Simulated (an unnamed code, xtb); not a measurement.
# C2H5BN−: where a starting geometry ends

The starting geometry of this gas-phase singlet was built from a drawn formula by distance geometry and a force field; its bonds are those of `BC(C)=[N-]`.

```xyz
9

C     0.5332    2.3083   -1.4859
C    -0.7962    2.6411   -2.0094
B     1.0796    2.8658   -0.1098
N     1.3706    1.6837   -2.2334
H     2.1422    2.6199    0.2751
H     0.2997    3.5118    0.5888
H    -1.5495    2.6793   -1.1508
H    -1.1368    1.9379   -2.8034
H    -0.7935    3.7074   -2.4368
```

Where would you expect an optimisation with r2SCAN-D4/def2-SVPD to take it?

It rearranges to `CC1=N[BH2-]1`. Contacts that close: B3–N4 (2.45 → 1.61 Å).

The energy falls by 2.08 eV over 18 steps:

```
step  E − E(last) (eV)
   1             2.079
   3             1.617
   5             1.199
   7             0.597
   9             0.122
  10             0.047
  12             0.014
  14             0.001
  16             0.000
  18             0.000
```

Final geometry (Å):

```yaml
atoms:
  - { symbol: C, position_ang: [0.2767, 2.6040, -1.3325] }
  - { symbol: C, position_ang: [-1.0265, 2.5422, -2.0655] }
  - { symbol: B, position_ang: [1.3331, 2.8715, -0.2235] }
  - { symbol: N, position_ang: [1.4318, 2.2291, -1.6995] }
  - { symbol: H, position_ang: [1.4494, 2.1098, 0.7498] }
  - { symbol: H, position_ang: [1.8098, 4.0046, -0.0507] }
  - { symbol: H, position_ang: [-1.7650, 1.9480, -1.4983] }
  - { symbol: H, position_ang: [-0.8990, 2.0941, -3.0707] }
  - { symbol: H, position_ang: [-1.4609, 3.5519, -2.1746] }
```

From the same start GFN2-xTB reaches the same bonding as this run.

The end wasn't checked by frequencies. Run with the unnamed code, 41 s on 2 threads of Intel(R) Xeon(R) Platinum 8259CL CPU @ 2.50GHz (Skylake/Cascade Lake), on a shared host.
